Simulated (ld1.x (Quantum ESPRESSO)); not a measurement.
**PBE ultrasoft dataset for selenium (Se), scalar-relativistic all-electron reference.**

* Element: selenium (Se)
* Generator: ld1.x (Quantum ESPRESSO) 7.5
* Type: ultrasoft
* Functional: PBE
* Relativity: scalar-relativistic
* Frozen core: [Ar]
* Valence charge: 16
* Reference configuration: 3d10 4s1.5 4p4.5
* Partial waves: 4s (bound): rcut 0.55, rcutus 0.65 bohr; 4s channel at -0.4 Ry: rcut 0.55, rcutus 0.65 bohr; 4p (bound): rcut 1.30, rcutus 1.80 bohr; 4p channel at 4.3 Ry: rcut 1.30, rcutus 1.80 bohr; 3d (bound): rcut 0.70, rcutus 0.95 bohr; 3d channel at -3.6 Ry: rcut 0.70, rcutus 0.95 bohr
* Local potential: all-electron potential smoothed inside 1.05 bohr (lloc = -1)
* Core correction: none
* Augmentation charge: built from norm-conserving waves at rcut, not smoothed further

All-electron outer shells of the reference configuration (PBE, scalar-relativistic, ld1.x):

| shell | level (eV) | outermost node (bohr) | outermost maximum (bohr) |
| --- | --- | --- | --- |
| 3s | -214.34 | 0.24 | 0.50 |
| 3p | -153.80 | 0.21 | 0.50 |
| 3d | -53.93 | – | 0.45 |
| 4s | -17.71 | 0.70 | 1.51 |
| 4p | -6.82 | 0.74 | 1.80 |

(1) Is a potential produced?

## Answers

(1) No. ld1.x (Quantum ESPRESSO) 7.5 stopped with "run_pseudo: Errors in PS-KS equation": the pseudo-atom solver did not find the valence states with the expected number of nodes, which is the usual sign of a ghost state. The 4s radius of 0.55 bohr lies inside the outermost node of the all-electron wave at 0.70 bohr. Before that it printed "Warning: n=1, l=0 expected 0 nodes, found 1".

Run time: the run behind this lasted 0.91 s of wall time on one thread (processor not recorded).
